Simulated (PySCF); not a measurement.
Compound: CH₇NSSiTe.
Structure used (PBE0-D3(BJ)/def2-SVP), in Å, numbered top down from 1:
```
atom  x, y, z in Å
C1    -1.7792   -0.9474    0.3281
S2    -0.7503   -0.2580    1.6644
Si3    0.8889    0.4775    0.5175
N4     0.2819    1.6324   -0.6119
Te5    2.0058   -1.1990   -0.9805
H6    -1.9756   -0.1928   -0.4450
H7    -1.2846   -1.8197   -0.1235
H8    -2.7272   -1.2622    0.7836
H9     1.8718    0.9199    1.5526
H10   -0.3708    2.3399   -0.2898
H11    0.8703    1.9736   -1.3646
H12    3.0070   -1.6927    0.2536
```

Computed, not measured: PBE0-D3(BJ)/def2-SVP geometry optimisation, gas phase, def2 core potentials past Kr (PySCF 2.14.0).

(1) Which atoms are bound to Te5, and at what distances?

(2) What is the shape at Te5?

(3) What are the other bond lengths?

(4) Give some angles away from the centre.

(5) What are the rotational constants (commonest isotopes, rigid rotor)?

## Answers

(1) 2 atoms: H12 1.664 Å, Si3 2.510 Å. The nearest atom not counted as bound is H9, at 3.31 Å.

(2) Bent: angle 91.3°.

(3) C1–S2 1.822 Å; S2–Si3 2.132 Å; Si3–N4 1.726 Å; C1–H6, C1–H7, C1–H8 1.099 Å; Si3–H9 1.494 Å; N4–H10, N4–H11 1.015 Å.

(4) C1–S2–Si3 99.8°, S2–Si3–N4 108.2°, S2–Si3–Te5 115.6°, N4–Si3–Te5 102.3°.

(5) A = 2798, B = 806.0, C = 725.7 MHz: a near-prolate asymmetric top.

Point group: C1 (no symmetry element, even within 0.4 Å). Charge 0, singlet. Not checked by PBE0-D3(BJ)/def2-SVP frequencies.

One conformer stands for the species.

Time and hardware: the PBE0-D3(BJ)/def2-SVP geometry optimisation behind this (12 atoms in its input) needed 73 s of wall time on one thread of Arm Neoverse V1, with a peak memory of 0.54 GiB. The host was shared with other jobs.
